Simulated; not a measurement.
A nudged elastic band was laid between two geometries of AlBFH₅Si (9 atoms, charge 0, multiplicity 1).

Theory: UKS B3LYP-D4/STO-3G.

* movable images: 5
* climbing image: yes
* spring: 5.0 eV/Å²
* optimiser: quadratic models (default)
* start path: through a guess of the saddle point
* force threshold: 0.03 eV/Å
* iteration limit: 60
* end points: relaxed

First end point:

```xyz
9
Properties=species:S:1:pos:R:3
F 1.864 -0.945 -0.599
B 0.769 -0.256 -0.312
Al 0.461 1.653 -0.982
Si -0.613 -1.157 0.837
H -0.212 1.917 -2.304
H 0.815 2.846 -0.134
H -1.948 -0.810 0.399
H -0.540 -2.602 0.876
H -0.508 -0.693 2.204
```

Last end point:

```xyz
9
Properties=species:S:1:pos:R:3
F 2.052 -0.818 -0.751
B 0.850 -0.183 -0.709
Al 0.629 1.813 -0.237
Si -0.534 -0.832 0.624
H 0.319 0.026 -1.766
H -0.413 2.938 -0.159
H -1.574 0.155 0.863
H -1.236 -2.019 0.182
H -0.004 -1.128 1.938
```

Which bonds break or form, and what moves?

Bonds broken: Al3–H5. Bonds formed: B2–H5.

What energy profile does the band end with?

The run converged. The highest image is number 4 of 0 to 6, 143.2 kJ/mol above the first end and 66.0 kJ/mol above the last; the last end lies 77.2 kJ/mol above the first. A vibrational analysis at the climbing image gives one clearly imaginary mode, 778i cm⁻¹: a first-order saddle point. The orbitals stay closed-shell, which can raise the energy where a bond breaks towards radicals; this wasn't checked here. Limits of this set-up: minimal basis.

```json
{"image": "0", "path coordinate (Å)": "0.00", "energy (kJ/mol)": "0.0", "Al3–H5 (Å)": "1.51", "B2–H5 (Å)": "3.11"}
{"image": "1", "path coordinate (Å)": "0.97", "energy (kJ/mol)": "0.2", "Al3–H5 (Å)": "1.51", "B2–H5 (Å)": "3.11"}
{"image": "2", "path coordinate (Å)": "1.94", "energy (kJ/mol)": "0.7", "Al3–H5 (Å)": "1.50", "B2–H5 (Å)": "3.07"}
{"image": "3", "path coordinate (Å)": "2.91", "energy (kJ/mol)": "42.9", "Al3–H5 (Å)": "1.50", "B2–H5 (Å)": "2.58"}
{"image": "4", "path coordinate (Å)": "3.89", "energy (kJ/mol)": "143.2", "Al3–H5 (Å)": "1.65", "B2–H5 (Å)": "1.69"}
{"image": "5", "path coordinate (Å)": "4.52", "energy (kJ/mol)": "80.8", "Al3–H5 (Å)": "2.17", "B2–H5 (Å)": "1.22"}
{"image": "6", "path coordinate (Å)": "5.16", "energy (kJ/mol)": "77.2", "Al3–H5 (Å)": "2.37", "B2–H5 (Å)": "1.20"}
```

What is the geometry of the highest image?


```xyz
9
Properties=species:S:1:pos:R:3
F 2.003 -0.779 -0.793
B 0.967 -0.097 -0.292
Al 0.524 1.750 -0.523
Si -0.492 -0.968 0.747
H 0.047 0.547 -1.550
H -0.247 3.021 -0.759
H -1.578 -0.025 0.935
H -1.075 -2.147 0.143
H -0.061 -1.347 2.076
```

What are the harmonic wavenumbers there?

778i, 120, 147, 295, 402, 458, 548, 633, 644, 787, 853, 953, 1087, 1149, 1151, 1461, 1945, 2465, 2619, 2664, 2676 cm⁻¹.

The band took 27 iterations and roughly 6 core-minutes.

Time of the run: 5.8 min on 1 thread of Arm Neoverse V1, with other jobs on the host, peak memory 0.13 GiB.
